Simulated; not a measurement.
Input (B3LYP-D3(BJ)/def2-TZVP):

Input:
```yaml
crystal:
  periodic: [false, false, false]
  atoms:
    - {symbol: O, position_ang: [-0.71160827, 1.27165203, 0.00078474]}
    - {symbol: S, position_ang: [-0.57707188, -0.11532493, -0.51547342]}
    - {symbol: O, position_ang: [-1.31991523, -1.08929055, 0.30742596]}
    - {symbol: O, position_ang: [1.17168389, -0.43494571, -0.14090752]}
    - {symbol: H, position_ang: [1.42072243, 0.33856977, 0.36645362]}
basis:
  gaussian:
    orbitals: def2-TZVP
hamiltonian:
  xc: b3lyp
  dispersion: d3bj
total_charge: -1
relax: {f_tol: 0.002, max_steps: 150}
```

Output:

```
WARN dft: RAYON_NUM_THREADS=1 ignored (pool sized by the plan → 1); use --threads N
Functional definition: B3LYP
integrals: 0.05 GiB planned
768 factors; their error is unknown
mean field: 0.45 GiB planned
mean field evaluation 1: about -16991.7287 eV, gradient 6.0e1 eV
mean field evaluation 2: about -16975.3931 eV, gradient 1.2e2 eV
mean field evaluation 4: about -16997.4053 eV, gradient 7.7e0 eV
mean field evaluation 8: about -16997.5050 eV, gradient 1.5e-1 eV
mean field evaluation 16: about -16997.5344 eV, gradient 8.6e-5 eV
mean field -16997.53438225 eV, -624.6478672051 hartree, gradient 2.0e-5 eV, S^2 0.000000; 0 other end points of the search recorded, 0 dependent functions left out
the calculation of the forces begins
reference -16997.53457798 eV, -624.6478743979 hartree; 21, 21 occupied and 115, 115 virtual orbitals, 768 factors
relax step   1: F+E_penalty+E_count = -16997.67962658 eV  Δ(F+E_penalty+E_count) = +0.000e0 eV  max|allowed force component| = 4.170e-1 eV/Å  Δτ_max = 0.0000 Å  (28 SCF iters, accepted)
these checks for a lower state are left out or cut short: starts, cluster_reference, orbital_swaps, neighbouring_geometries, increment
integrals: 0.05 GiB planned
768 factors; their error is unknown
mean field: 0.45 GiB planned
mean field -16997.55342361 eV, -624.6485669620 hartree, gradient 1.7e-5 eV, S^2 0.000000; 0 other end points of the search recorded, 0 dependent functions left out
the calculation of the forces begins
reference -16997.55361894 eV, -624.6485741403 hartree; 21, 21 occupied and 115, 115 virtual orbitals, 768 factors
relax step   2: F+E_penalty+E_count = -16997.69931676 eV  Δ(F+E_penalty+E_count) = -1.969e-2 eV  max|allowed force component| = 3.455e-1 eV/Å  Δτ_max = 0.0436 Å  (32 SCF iters, accepted)
these checks for a lower state are left out or cut short: starts, cluster_reference, orbital_swaps, neighbouring_geometries, increment
integrals: 0.05 GiB planned
768 factors; their error is unknown
mean field: 0.45 GiB planned
mean field evaluation 32: about -16997.5629 eV, gradient 1.5e-5 eV
mean field -16997.56286118 eV, -624.6489137866 hartree, gradient 1.5e-5 eV, S^2 0.000000; 0 other end points of the search recorded, 0 dependent functions left out
the calculation of the forces begins
reference -16997.56305587 eV, -624.6489209413 hartree; 21, 21 occupied and 115, 115 virtual orbitals, 768 factors
relax step   3: F+E_penalty+E_count = -16997.70925644 eV  Δ(F+E_penalty+E_count) = -9.940e-3 eV  max|allowed force component| = 1.626e-1 eV/Å  Δτ_max = 0.0417 Å  (33 SCF iters, accepted)
these checks for a lower state are left out or cut short: starts, cluster_reference, orbital_swaps, neighbouring_geometries, increment
integrals: 0.05 GiB planned
768 factors; their error is unknown
mean field: 0.45 GiB planned
mean field -16997.56572573 eV, -624.6490190568 hartree, gradient 1.4e-5 eV, S^2 0.000000; 0 other end points of the search recorded, 0 dependent functions left out
the calculation of the forces begins
reference -16997.56591990 eV, -624.6490261925 hartree; 21, 21 occupied and 115, 115 virtual orbitals, 768 factors
relax step   4: F+E_penalty+E_count = -16997.71236345 eV  Δ(F+E_penalty+E_count) = -3.107e-3 eV  max|allowed force component| = 1.177e-1 eV/Å  Δτ_max = 0.0283 Å  (32 SCF iters, accepted)
these checks for a lower state are left out or cut short: starts, cluster_reference, orbital_swaps, neighbouring_geometries, increment
integrals: 0.05 GiB planned
768 factors; their error is unknown
mean field: 0.46 GiB planned
mean field -16997.56697888 eV, -624.6490651092 hartree, gradient 1.4e-5 eV, S^2 0.000000; 0 other end points of the search recorded, 0 dependent functions left out
the calculation of the forces begins
reference -16997.56717288 eV, -624.6490722384 hartree; 21, 21 occupied and 115, 115 virtual orbitals, 768 factors
relax step   5: F+E_penalty+E_count = -16997.71369642 eV  Δ(F+E_penalty+E_count) = -1.333e-3 eV  max|allowed force component| = 7.858e-2 eV/Å  Δτ_max = 0.0224 Å  (31 SCF iters, accepted)
these checks for a lower state are left out or cut short: starts, cluster_reference, orbital_swaps, neighbouring_geometries, increment
integrals: 0.05 GiB planned
768 factors; their error is unknown
mean field: 0.46 GiB planned
mean field -16997.56800170 eV, -624.6491026972 hartree, gradient 1.6e-5 eV, S^2 0.000000; 0 other end points of the search recorded, 0 dependent functions left out
the calculation of the forces begins
reference -16997.56819599 eV, -624.6491098370 hartree; 21, 21 occupied and 115, 115 virtual orbitals, 768 factors
relax step   6: F+E_penalty+E_count = -16997.71476304 eV  Δ(F+E_penalty+E_count) = -1.067e-3 eV  max|allowed force component| = 1.474e-1 eV/Å  Δτ_max = 0.0438 Å  (32 SCF iters, accepted)
these checks for a lower state are left out or cut short: starts, cluster_reference, orbital_swaps, neighbouring_geometries, increment
integrals: 0.05 GiB planned
768 factors; their error is unknown
mean field: 0.46 GiB planned
mean field -16997.56754224 eV, -624.6490858122 hartree, gradient 1.5e-5 eV, S^2 0.000000; 0 other end points of the search recorded, 0 dependent functions left out
the calculation of the forces begins
reference -16997.56773657 eV, -624.6490929537 hartree; 21, 21 occupied and 115, 115 virtual orbitals, 768 factors
relax step   7: F+E_penalty+E_count = -16997.71446781 eV  Δ(F+E_penalty+E_count) = +2.952e-4 eV  max|allowed force component| = 1.797e-1 eV/Å  Δτ_max = 0.0192 Å  (31 SCF iters, rejected (line search))
these checks for a lower state are left out or cut short: starts, cluster_reference, orbital_swaps, neighbouring_geometries, increment
integrals: 0.05 GiB planned
768 factors; their error is unknown
mean field: 0.46 GiB planned
mean field evaluation 64: about -16997.5689 eV, gradient 3.9e-5 eV
mean field -16997.56888477 eV, -624.6491351492 hartree, gradient 1.3e-5 eV, S^2 0.000000; 0 other end points of the search recorded, 0 dependent functions left out
the calculation of the forces begins
reference -16997.56907912 eV, -624.6491422914 hartree; 21, 21 occupied and 115, 115 virtual orbitals, 768 factors
relax step   8: F+E_penalty+E_count = -16997.71568006 eV  Δ(F+E_penalty+E_count) = -9.170e-4 eV  max|allowed force component| = 9.725e-2 eV/Å  Δτ_max = 0.0095 Å  (33 SCF iters, accepted)
these checks for a lower state are left out or cut short: starts, cluster_reference, orbital_swaps, neighbouring_geometries, increment
integrals: 0.05 GiB planned
768 factors; their error is unknown
mean field: 0.46 GiB planned
mean field -16997.56929605 eV, -624.6491502636 hartree, gradient 1.3e-5 eV, S^2 0.000000; 0 other end points of the search recorded, 0 dependent functions left out
the calculation of the forces begins
reference -16997.56949066 eV, -624.6491574154 hartree; 21, 21 occupied and 115, 115 virtual orbitals, 768 factors
relax step   9: F+E_penalty+E_count = -16997.71609156 eV  Δ(F+E_penalty+E_count) = -4.115e-4 eV  max|allowed force component| = 3.079e-2 eV/Å  Δτ_max = 0.0143 Å  (33 SCF iters, accepted)
these checks for a lower state are left out or cut short: starts, cluster_reference, orbital_swaps, neighbouring_geometries, increment
integrals: 0.05 GiB planned
768 factors; their error is unknown
mean field: 0.46 GiB planned
mean field -16997.56936062 eV, -624.6491526365 hartree, gradient 1.3e-5 eV, S^2 0.000000; 0 other end points of the search recorded, 0 dependent functions left out
the calculation of the forces begins
reference -16997.56955549 eV, -624.6491597978 hartree; 21, 21 occupied and 115, 115 virtual orbitals, 768 factors
relax step  10: F+E_penalty+E_count = -16997.71611425 eV  Δ(F+E_penalty+E_count) = -2.269e-5 eV  max|allowed force component| = 7.656e-2 eV/Å  Δτ_max = 0.0211 Å  (33 SCF iters, accepted)
these checks for a lower state are left out or cut short: starts, cluster_reference, orbital_swaps, neighbouring_geometries, increment
integrals: 0.05 GiB planned
768 factors; their error is unknown
mean field: 0.46 GiB planned
mean field -16997.56955446 eV, -624.6491597601 hartree, gradient 1.2e-5 eV, S^2 0.000000; 0 other end points of the search recorded, 0 dependent functions left out
the calculation of the forces begins
reference -16997.56974947 eV, -624.6491669263 hartree; 21, 21 occupied and 115, 115 virtual orbitals, 768 factors
relax step  11: F+E_penalty+E_count = -16997.71635477 eV  Δ(F+E_penalty+E_count) = -2.405e-4 eV  max|allowed force component| = 1.057e-2 eV/Å  Δτ_max = 0.0061 Å  (34 SCF iters, accepted)
these checks for a lower state are left out or cut short: starts, cluster_reference, orbital_swaps, neighbouring_geometries, increment
integrals: 0.05 GiB planned
768 factors; their error is unknown
mean field: 0.46 GiB planned
mean field -16997.56955229 eV, -624.6491596801 hartree, gradient 1.2e-5 eV, S^2 0.000000; 0 other end points of the search recorded, 0 dependent functions left out
the calculation of the forces begins
reference -16997.56974731 eV, -624.6491668472 hartree; 21, 21 occupied and 115, 115 virtual orbitals, 768 factors
relax step  12: F+E_penalty+E_count = -16997.71636620 eV  Δ(F+E_penalty+E_count) = -1.143e-5 eV  max|allowed force component| = 4.654e-3 eV/Å  Δτ_max = 0.0023 Å  (35 SCF iters, accepted)
these checks for a lower state are left out or cut short: starts, cluster_reference, orbital_swaps, neighbouring_geometries, increment
integrals: 0.05 GiB planned
768 factors; their error is unknown
mean field: 0.46 GiB planned
mean field evaluation 96: about -16997.5395 eV, gradient 3.5e-1 eV
mean field -16997.56955288 eV, -624.6491597018 hartree, gradient 1.2e-5 eV, S^2 0.000000; 0 other end points of the search recorded, 0 dependent functions left out
the calculation of the forces begins
reference -16997.56974796 eV, -624.6491668711 hartree; 21, 21 occupied and 115, 115 virtual orbitals, 768 factors
relax step  13: F+E_penalty+E_count = -16997.71637109 eV  Δ(F+E_penalty+E_count) = -4.894e-6 eV  max|allowed force component| = 2.721e-3 eV/Å  Δτ_max = 0.0036 Å  (34 SCF iters, accepted)
these checks for a lower state are left out or cut short: starts, cluster_reference, orbital_swaps, neighbouring_geometries, increment
integrals: 0.05 GiB planned
768 factors; their error is unknown
mean field: 0.46 GiB planned
mean field -16997.56955169 eV, -624.6491596583 hartree, gradient 1.2e-5 eV, S^2 0.000000; 0 other end points of the search recorded, 0 dependent functions left out
the calculation of the forces begins
reference -16997.56974679 eV, -624.6491668281 hartree; 21, 21 occupied and 115, 115 virtual orbitals, 768 factors
relax step  14: F+E_penalty+E_count = -16997.71637142 eV  Δ(F+E_penalty+E_count) = -3.276e-7 eV  max|allowed force component| = 3.851e-4 eV/Å  Δτ_max = 0.0011 Å  (35 SCF iters, accepted)
integrals: 0.05 GiB planned
768 factors; their error is unknown
mean field: 0.46 GiB planned
mean field evaluation 128: about -16997.5696 eV, gradient 1.8e-2 eV
mean field -16997.56955169 eV, -624.6491596583 hartree, gradient 1.2e-5 eV, S^2 0.000000; 1 other end points of the search recorded, 0 dependent functions left out
the calculation of the forces begins
reference -16997.56974679 eV, -624.6491668281 hartree; 21, 21 occupied and 115, 115 virtual orbitals, 768 factors
Total energy: -16997.71656652 eV, -624.6545623536 hartree
Atom 0 at    -0.691483     1.294951    -0.053285 Å, force    -0.000021     0.000385     0.000131 eV/Å
Atom 1 at    -0.568788    -0.108632    -0.543133 Å, force    -0.000030    -0.000324    -0.000252 eV/Å
Atom 2 at    -1.213237    -1.070176     0.381734 Å, force    -0.000080    -0.000089     0.000078 eV/Å
Atom 3 at     1.150969    -0.370002    -0.258654 Å, force     0.000108     0.000240     0.000283 eV/Å
Atom 4 at     1.306350     0.224519     0.491622 Å, force     0.000023    -0.000211    -0.000240 eV/Å
Dipole moment:     0.211072     0.051991    -0.117093 e Å
```
